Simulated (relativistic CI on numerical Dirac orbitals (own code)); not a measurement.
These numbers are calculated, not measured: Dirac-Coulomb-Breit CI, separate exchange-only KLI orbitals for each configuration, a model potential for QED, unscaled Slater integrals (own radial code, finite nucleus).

The strongest absorption lines from the ground level of an ion, among the configurations computed and to levels below about 680 eV (vacuum wavelength in nm, gf): 2.1872 (0.0082), 2.1904 (0.051), 2.2322 (0.082), 2.2362 (0.67), 2.2462 (0.0018), 2.2672 (0.05), 2.2737 (0.00043), 2.3177 (0.00032).

Task: Which ion is it?
A. Bk35+
B. Fm40+
C. Bk37+
D. Bk39+

Result: C. Bk37+ has 60 electrons and the ground level 4d10 4f14 1S_0; the strongest line goes to 4d10 4f13 5d 1P°_1. The pattern of lines fixes the number of electrons, and along that sequence the line energies rise steadily with the charge (about as its square where n changes within one kind of shell, about linearly where n is kept but much faster in heavy ions where fine structure, which grows about as Z⁴, sets the gap, and irregularly where shells cross), which fixes Z. Configurations outside the model, such as inner-shell arrays, can give stronger lines. At this charge energies of transitions that change n are usually good to better than 1 %, and those within a shell (Δn = 0) to a few per cent.

LS names give the leading component of a level, which can be under half, so a name can repeat, a term be missing and a line seem to break the LS rules.

The calculation behind this needed 2.9 s of wall time on one thread (processor not recorded).
